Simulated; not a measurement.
Initial-state core-level shifts of the fermium ion Fm+ when its valence configuration changes from [Rn] 5f12 7s1. Calculated with a radial shooting solver on a logarithmic mesh with Libxc functionals: scalar-relativistic Kohn-Sham, BLYP, spin-unpolarised, spherical densities, point nucleus. Shifts are changes of the shell-averaged eigenvalues in eV (positive: less bound).

valence               4p      5s      5p      5d
5f12 6d1          +0.746  +0.758  +0.765  +0.785
5f12 7s0.5 7p0.5  -0.894  -0.896  -0.898  -0.901
5f11 6d1 7s1      -5.950  -5.885  -5.779  -5.565
5f12.5 7s0.5      +3.175  +3.170  +3.135  +3.064
5f13              +5.985  +5.986  +5.927  +5.800
5f11 7s1 7p1      -8.924  -8.868  -8.771  -8.577
5f11 7s2          -7.168  -7.112  -7.013  -6.818
5f11 7s1.5 7p0.5  -8.058  -8.002  -7.904  -7.710
5f12 7p1          -1.762  -1.765  -1.769  -1.774

Timing: 10 timed runs behind this needed 0.19 to 0.21 s of wall time each (median 0.2 s), on one thread (processor not recorded).
